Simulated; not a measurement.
Reactions of CH5Cl2NSn, SMILES `C[NH][SnH]([Cl])[Cl]`.

Program: an electronic-structure code. Geometries: PBE0-D4/def2-TZVP. ΔE: electronic, gas phase. CCSD(T)/CBS is the MP2 limit (def2-TZVPP, def2-QZVPP) plus CCSD(T) − MP2 in def2-TZVPP, frozen cores. This one scheme is used for every species, atoms too. DFT in def2-TZVPP. Open shells (•) are unrestricted, without spin–orbit coupling. Spin–orbit coupling would lower the free atoms: a little for C, Cl; strongly for Sn. def2 core potentials past Kr. Bonds to Br, Ge, Sn are less sure, by a few kJ/mol each and by 10 to 20 or more in all where they break to atoms, as the def2 sets lack core-valence functions. Scalar relativity is left out up to krypton. One conformer a species, not always the lowest.

```
                                                                                       reaction  r2SCAN-D4 (kcal/mol)  B2PLYP (kcal/mol)  CCSD(T)/CBS(def2) (kcal/mol)
                                  `C[NH][SnH]([Cl])[Cl]` + HCl → `[Cl][SnH]([Cl])[Cl]` + CH₃NH₂                 -19.5              -19.2                         -17.8
            `C[NH][SnH]([Cl])[Cl]` + `[SH][AlH][Br]` → `[Cl][SnH]([Cl])[Br]` + `C[NH][AlH][SH]`                  -4.7               -4.8                          -3.7
                                  `C[NH][SnH]([Cl])[Cl]` + H₂S → `[SH][SnH]([Cl])[Cl]` + CH₃NH₂                 -13.6              -13.1                         -12.2
                                              `C[NH][SnH]([Cl])[Cl]` → `[Cl][SnH2][Cl]` + `C=N`                  32.4               28.6                          32.3
                                     `C[NH][SnH]([Cl])[Cl]` + H–F → `C[NH][SnH]([F])[Cl]` + HCl                   7.0                6.9                           8.8
                                          `C[NH][SnH]([Cl])[Cl]` → C• + 2 Cl• + 5 H• + N• + Sn•                 759.9              747.3                         765.7
`C[NH][SnH]([Cl])[Cl]` + `C[O][GeH]([Cl])[S]C` → `C[S][SnH]([Cl])[Cl]` + `C[NH][GeH]([Cl])[O]C`                  -5.4               -5.6                          -5.8
                                  `C[NH][SnH]([Cl])[Cl]` + H₂O → `[OH][SnH]([Cl])[Cl]` + CH₃NH₂                  -5.7               -5.9                          -3.4
```

Largest T1 diagnostic: 0.013, for `C[NH][SnH]([F])[Cl]`.

Wall-clock times of runs on species here (2 to 14 atoms): PBE0-D4/def2-TZVPP single point (18 runs), 0.15 to 12 s each on 2 to 4 threads, plus one NVIDIA H100 GPU for 2 of the runs; MP2/def2-QZVPP single point (10 runs), 4.5 to 47 s each on 2 to 4 threads, plus one NVIDIA H100 GPU for 3 of the runs; CCSD(T)/def2-TZVPP single point (18 runs), 0.25 s to 3.9 min each on 2 to 4 threads, plus one NVIDIA H100 GPU for 6 of the runs; PBE0-D4/def2-TZVP vibrational analysis (14 runs), 0.8 s to 5.3 min each on 2 to 4 threads, plus one NVIDIA H100 GPU for 2 of the runs. They ran on various AMD EPYC and Arm Neoverse processors (where recorded). Some hosts and some GPUs were shared with other jobs. The program was a development build.
